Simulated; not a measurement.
The multiplicity was assumed; other spin states weren't computed. def2 core potentials replace the inner electrons of Zr.

B3LYP has the VWN-RPA correlation part, as in Gaussian. 

Cartesian coordinates (Å):
```xyz
66

Ti     2.3364    -0.0014    -0.0001
Zr     0.0020     2.5165     0.0102
Zr     0.0006     0.0123     2.5164
Zr    -2.5084     0.0015     0.0000
Zr    -0.0009    -2.5165    -0.0102
Zr     0.0006    -0.0122    -2.5165
O      1.3790     1.3931     1.3928
H      2.0370     1.9002     1.8998
O      1.0465     0.9992    -1.0007
O      1.0454    -1.0005     1.0006
O      1.3774    -1.3949    -1.3929
H      2.0348    -1.9026    -1.8999
O     -1.0478     1.0464     1.0449
O     -1.3922     1.4080    -1.4083
H     -1.9476     1.9733    -1.9738
O     -1.3938    -1.4064     1.4083
H     -1.9499    -1.9711     1.9738
O     -1.0490    -1.0452    -1.0449
O      3.4983     1.8177    -0.0456
O      1.9765     3.5144    -0.0847
C      3.1526     3.0282    -0.1310
H      3.9838     3.7702    -0.2498
O      3.4973    -0.0462     1.8196
O      1.9746    -0.0831     3.5155
C      3.1508    -0.1305     3.0300
H      3.9816    -0.2491     3.7725
O      3.4962    -1.8219     0.0454
O      1.9724    -3.5168     0.0846
C      3.1490    -3.0319     0.1310
H      3.9794    -3.7749     0.2497
O      3.4973     0.0420    -1.8197
O      1.9746     0.0807    -3.5156
C      3.1509     0.1268    -3.0301
H      3.9818     0.2443    -3.7725
O     -0.0551     3.5803     1.9695
O     -0.0560     1.9724     3.5787
C     -0.0959     3.1719     3.1693
H     -0.1684     3.9623     3.9590
O     -1.9647     3.5805     0.0668
O     -3.5714     1.9704     0.0594
C     -3.1633     3.1692     0.1197
H     -3.9528     3.9568     0.2212
O      0.0799     3.5684    -1.9638
O      0.0791     1.9608    -3.5700
C      0.1323     3.1602    -3.1628
H      0.2244     3.9488    -3.9523
O     -1.9667     0.0709     3.5793
O     -3.5725     0.0630     1.9682
C     -3.1650     0.1242     3.1673
H     -3.9550     0.2268     3.9543
O      0.0768    -1.9609     3.5701
O      0.0759    -3.5685     1.9637
C      0.1286    -3.1603     3.1628
H      0.2198    -3.9491     3.9522
O     -3.5736    -1.9661    -0.0593
O     -1.9688    -3.5781    -0.0667
C     -3.1669    -3.1655    -0.1196
H     -3.9575    -3.9521    -0.2209
O     -3.5725    -0.0588    -1.9682
O     -1.9668    -0.0685    -3.5792
C     -3.1652    -0.1203    -3.1672
H     -3.9553    -0.2218    -3.9543
O     -0.0594    -3.5803    -1.9695
O     -0.0584    -1.9724    -3.5787
C     -0.0997    -3.1718    -3.1693
H     -0.1733    -3.9621    -3.9590
```
Charge 0, multiplicity 1.

Question: Predict the LUMO, HOMO–LUMO gap and vertical ionisation energy (Delta-SCF) from B3LYP-D3(BJ)/def2-SVP // PBE-D3(BJ)/def2-SVP.

Answer: 
The LUMO is -2.89 eV and the HOMO–LUMO gap comes out as 4.88 eV. The vertical ionisation energy (Delta-SCF) is 8.96 eV.
